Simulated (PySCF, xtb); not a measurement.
B(Cl)(Me)(OSiH3) (CH₆BClOSi), SMILES CB(Cl)O[SiH3].

GFN2-xTB (xtb) at its own geometry gives an orbital gap of 5.03 eV and a dipole moment of 3.07 D.

Geometry: r2SCAN-D4/def2-SVP. The structure was generated by enumeration, and PubChem lists no compound with its InChIKey, so it may never have been made. The values are those of a single conformer.

Q: What does PBE/def2-TZVP (PySCF) give? (The exact figures need the calculation; the answer reports its results.)

A: gap 6.16 eV (levels -7.24 and -1.08 eV), dipole 2.23 D.
